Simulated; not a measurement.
Isolated molecules relaxed with PBE0-D4/def2-TZVP; ΔE leaves out vibrations. CBS: MP2 limit from def2 TZ/QZ plus the TZ coupled-cluster correction, frozen cores. Double bonds are as drawn, so ΔE can hold a change between cis and trans. DFT in def2-TZVPP. For Se outer-core shells are correlated without core-valence functions, which leaves a few kJ/mol of doubt a bond. Scalar relativity is left out up to krypton. One conformer a species, not always the lowest.

Consider the cleavage of the Al–Si bond: `CB(O)[SiH2][AlH2]` + `C/N=C/[SeH]` → `C/N=C\[Se][AlH2]` + `CB(O)[SiH3]`.

```json
{"level": "PBE-D4", "ΔE (kJ/mol)": "-98.5"}
{"level": "MP2/def2-TZVPP", "ΔE (kJ/mol)": "-118.4"}
```

Q: What does CCSD(T)/CBS give? (Estimate.)

A: The calculation gave: -113.1 kJ/mol. The listed levels differ from it by 14.6, -5.3 kJ/mol.

Largest T1 diagnostic among the species: 0.014.

The D4 term adds −5.4 kJ/mol with B3LYP and −2.7 kJ/mol with PBE0; it sums over pairs of atoms, weighted by their polarisabilities, and B3LYP, whose exchange is more repulsive, gets the larger term.

CCSD(T)/CBS has its own doubt, a few kJ/mol and more with outer-core shells, so smaller differences from it don't rank the levels.

B3LYP here is the variant with VWN-RPA as its local correlation; programs differ in this.

Wall times of runs on species here (9 to 13 atoms): PBE-D4/def2-TZVPP single point (4 runs), 1.8 to 3.7 s each; CCSD(T)/def2-TZVPP single point (4 runs), 90 s to 4.9 min each. They ran on 2 to 4 threads of various Arm Neoverse and Intel Xeon processors. The hosts were shared, and the program was a development build.
